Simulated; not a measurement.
Reactions of C$_{2}$H$_{7}$FSi$_{2}$, SMILES `F[SiH2]C=C[SiH3]`.

Calculated with an electronic-structure code (gas phase, PBE0-D4/def2-TZVP geometries, no zero-point term in ΔE). CCSD(T)/CBS adds triple-zeta CCSD(T) − MP2 to the extrapolated MP2 energy (def2 sets, frozen cores). This one scheme is used for every species. Double bonds are as drawn, so ΔE can hold a change between cis and trans. One conformer a species, not always the lowest.

**Question.** Order these by ΔE at CCSD(T)/CBS, lowest first. (Best estimate.)
A. `F[SiH2]/C=C/[SiH3]` + `O=CO` → `O=CO[SiH2]F` + `C=C[SiH3]`
B. `F[SiH2]/C=C/[SiH3]` + HCl → `[SiH3]/C=C/[SiH2]Cl` + H–F
C. `F[SiH2]/C=C/[SiH3]` → `FC1([SiH3])C[SiH2]1`
D. `F[SiH2]/C=C/[SiH3]` + H₂ → `[SiH3]/C=C/[SiH3]` + H–F
E. `F[SiH2]/C=C/[SiH3]` → `C=C[SiH3]` + `F[SiH]`
F. `F[SiH2]/C=C/[SiH3]` + `B[SiH2]O` → `B[SiH2]O[SiH2]F` + `C=C[SiH3]`
G. `F[SiH2]/C=C/[SiH3]` → `FC1C[SiH2][SiH2]1`
H. `F[SiH2]/C=C/[SiH3]` + HCl → `F[SiH2]Cl` + `C=C[SiH3]`

**Answer.** F (-128.7 kJ/mol), H (-98.9 kJ/mol), A (-90.1 kJ/mol), B (+32.7 kJ/mol), D (+113.4 kJ/mol), G (+197.3 kJ/mol), E (+208.2 kJ/mol), C (+274.6 kJ/mol).

Largest T1 diagnostic: 0.016, for `O=CO`.

Wall-clock times of runs on species here: PBE0-D4/def2-TZVP vibrational analysis (14 runs), 0.15 s to 3.2 min each. They ran on 2 to 4 threads of various AMD EPYC and Arm Neoverse processors (where recorded), plus one NVIDIA H100 GPU for one of the runs. Some shared hosts and GPUs; development build.
